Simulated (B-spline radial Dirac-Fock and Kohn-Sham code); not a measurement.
Cf⁺: non-radiative channels of the N7 vacancy

System: Cf⁺ in the configuration [Rn] 5f10 7s1.

The run's input, task.json:

```json
{"items": [{
  "Z": 98,
  "q": 1,
  "cfg": [[1, 0, 2], [2, 0, 2], [2, 1, 6], [3, 0, 2], [3, 1, 6], [3, 2, 10], [4, 0, 2], [4, 1, 6], [4, 2, 10], [4, 3, 14], [5, 0, 2], [5, 1, 6], [5, 2, 10], [5, 3, 10], [6, 0, 2], [6, 1, 6], [7, 0, 1]],
  "A": 251,
  "rrms": 5.8435,
  "do": ["binding", "quiet", "decay"],
  "holes": ["K", "L1", "L2", "L3", "M1", "M2", "M3", "M4", "M5", "N1", "N2", "N3", "N4", "N5", "N6", "N7"]
}]}
```

Command: `python xray_run.py task.json out`

Calculated with a radial finite-basis atomic code, using a relativistic independent-particle model: LDA orbitals of the hole state, radiative multipoles to third order, Auger rates from the Coulomb interaction with a continuum orbital, Dirac-Fock energies. Kinetic energies are configuration averages from the vacuum level; the two-hole energies are estimated from single-hole states.

| transition | kinetic energy (eV) | width (meV) | share (%) |
| --- | --- | --- | --- |
| N7-O1O7 | 71.99 | 50.6 | 6.9 |
| N7-O3O4 | 92.68 | 57.2 | 7.8 |
| N7-O3O5 | 106.7 | 126 | 17.1 |
| N7-O2O7 | 151.2 | 46.6 | 6.3 |
| N7-O3O6 | 232.7 | 11.2 | 1.5 |
| N7-O3O7 | 234.6 | 83.7 | 11.4 |
| N7-O4O7 | 352.8 | 72.6 | 9.9 |
| N7-O5O7 | 365.9 | 96.9 | 13.2 |
| N7-O6O7 | 491.6 | 47.4 | 6.4 |
| N7-O7O7 | 493.4 | 49.1 | 6.7 |

The listed channels hold 87 % of the non-radiative rate. Summed by principal shells, of 0.736 eV in all: NOO 92.8 %, NOP 7.0 %.
